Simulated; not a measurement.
Reaction (ligand exchange at the Si–N bond): `C[Si](N)(O)F` + H₂Te → `C[Si](O)(F)[TeH]` + NH₃

Program: an electronic-structure code. Geometries: PBE0-D4/def2-TZVP. ΔE: electronic, gas phase. CCSD(T)/CBS is the MP2 limit (def2-TZVPP, def2-QZVPP) plus CCSD(T) − MP2 in def2-TZVPP, frozen cores. This one scheme is used for every species. Functionals use def2-TZVPP. def2 core potentials past Kr. For Te outer-core shells are correlated without core-valence functions, which leaves a few kJ/mol of doubt a bond. One conformer a species, not always the lowest.

CCSD(T)/CBS gives +2.1 kcal/mol.

Another level gave +3.7 kcal/mol. Which?
A. HF/def2-TZVPP
B. r2SCAN-D4/def2-TZVPP
C. PBE-D4/def2-TZVPP
D. B2PLYP/def2-TZVPP

D. B2PLYP 3.7, PBE-D4 -0.2, r2SCAN-D4 2.4, HF/def2-TZVPP 7.4 kcal/mol.

Largest T1 diagnostic among the species: 0.011.

The D4 term adds −1.3 kcal/mol with B3LYP and −0.7 kcal/mol with PBE0; it sums over pairs of atoms, weighted by their polarisabilities, and B3LYP, whose exchange is more repulsive, gets the larger term. From PBE to PBE0 (25 % exact exchange), in def2-TZVPP and without D4, ΔE moves by +1.3 kcal/mol. In def2-TZVPP, CCSD(T) changes the Hartree–Fock value by −3.5 kcal/mol (the triples alone add −0.9 kcal/mol) and MP2 changes it by −5.4 kcal/mol.

B3LYP here is the variant with VWN-RPA as its local correlation; programs differ in this.

CCSD(T)/CBS has its own doubt, a few kJ/mol and more with outer-core shells, so smaller differences from it don't rank the levels.

Wall times of runs on species here (3 to 11 atoms): PBE0-D4/def2-TZVPP single point (4 runs), 0.25 to 2.5 s each; r2SCAN-D4/def2-TZVPP single point (4 runs), 0.6 to 3.2 s each; PBE0-D4/def2-TZVP relaxation (4 runs), 1.4 to 35 s each; CCSD(T)/def2-TZVPP single point (4 runs), 0.75 s to 3.1 min each. They ran on 2 to 4 threads of various AMD EPYC and Intel Xeon processors (where recorded). Some hosts were shared with other jobs. The program was a development build.
